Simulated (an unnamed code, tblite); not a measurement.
Spin states of Ru(C5H4Me)(CO)2(GeH3) (C8H10GeO2Ru), formally d⁶, each relaxed with r2SCAN-D4/def2-SVP in the unnamed code. Electronic energies in the gas phase.

In the def2 sets Ru takes a core potential; there is no spin–orbit coupling. The xTB rows come from tblite. Correlated methods freeze 19 core orbitals; core or outer-core shells of Ru, Ge are correlated, in sets that lack core-valence functions.

Singlet geometry:

```xyz
22

Ru   -0.4266   -0.4402   -0.3256
C     1.3973    0.9275   -0.1254
C     2.8128    0.5659   -0.4458
C     0.4559    1.5454   -1.0014
C    -0.7562    1.7993   -0.2668
C    -0.5588    1.3466    1.0709
C     0.7551    0.7907    1.1604
H     3.1404   -0.3173    0.1213
H     3.4862    1.3995   -0.1838
H     2.9378    0.3547   -1.5172
H     0.6331    1.7942   -2.0484
H    -1.6567    2.2746   -0.6558
H    -1.2833    1.4127    1.8832
H     1.2117    0.3688    2.0564
C     0.4199   -2.0863   -0.2787
O     0.9929   -3.0915   -0.2329
C    -1.4428   -0.9385   -1.7934
O    -2.0699   -1.2138   -2.7263
Ge   -2.1978   -1.4603    1.0672
H    -3.4592   -0.5634    1.1050
H    -1.7296   -1.6126    2.5354
H    -2.6621   -2.8559    0.6018
```

Triplet geometry:

Cartesian coordinates in Å:
```
Ru -0.5728 0.3640 -0.4172
C 1.1813 0.5061 1.2006
C 2.1496 1.6428 1.2373
C -0.0942 0.4450 1.8897
C -0.6639 -0.8360 1.6839
C 0.1772 -1.5291 0.7620
C 1.3456 -0.7275 0.5266
H 2.7829 1.6544 0.3374
H 2.8141 1.5594 2.1158
H 1.6320 2.6118 1.3086
H -0.5059 1.2348 2.5209
H -1.6243 -1.1853 2.0627
H 0.0241 -2.5476 0.4022
H 2.1833 -0.9964 -0.1177
C 0.3389 1.0352 -2.0043
O 0.3979 1.6301 -3.0058
C -2.3802 0.7805 -0.5609
O -3.4946 1.0639 -0.7215
Ge -1.3107 -1.3769 -2.0418
H -2.3344 -2.3388 -1.3980
H -0.0921 -2.2198 -2.4791
H -1.9538 -0.7706 -3.3015
```

Only these spin states were relaxed. A quintet, which d6 allows, wasn't run and may lie lower.

Second-order perturbation terms are unreliable where d shells bring near-degenerate states, and here MP2/def2-SVP lies more than 0.4 eV from the median of the functionals without such a term.

```csv
level,triplet − singlet (kcal/mol),lowest of these,remarks
GFN1-xTB,49.9,singlet,–
GFN2-xTB,58.6,singlet,–
HF/def2-SVP,54.0,singlet,test for broken spin undecided (singlet)
PBE-D4/def2-SVP,59.7,singlet,–
PBE0-D4/def2-SVP,63.0,singlet,–
MP2/def2-SVP,82.9,singlet,test for broken spin undecided (singlet)
```

| state | donor atoms | mean metal–ligand distance (Å) | range (Å) | Mulliken spin on the metal (PBE0) |
| --- | --- | --- | --- | --- |
| singlet | 8 | 2.193 | 1.85–2.47 | 0 |
| triplet | 8 | 2.278 | 1.86–2.49 | 1.05 |

⟨S²⟩ at PBE0-D4/def2-TZVP: singlet 0.00 (pure 0.00).

The xTB methods have no spin-polarisation term.

Wall time of the runs with 22 atoms in the input: PBE-D4/def2-SVP single point in the unnamed code (2 runs), 5 to 9.5 s each on 4 threads; PBE0-D4/def2-SVP single point in the unnamed code (2 runs), 9.5 to 16 s each on 4 threads; MP2/def2-SVP single point in the unnamed code (2 runs), 9.5 to 21 s each on 4 threads; r2SCAN-D4/def2-SVP relaxation in the unnamed code (2 runs), 95 s to 3 min each on 4 threads. They ran on Arm Neoverse V2. The times give a sense of scale, and aren't a controlled comparison. The hosts were shared, and the unnamed code was a development build.
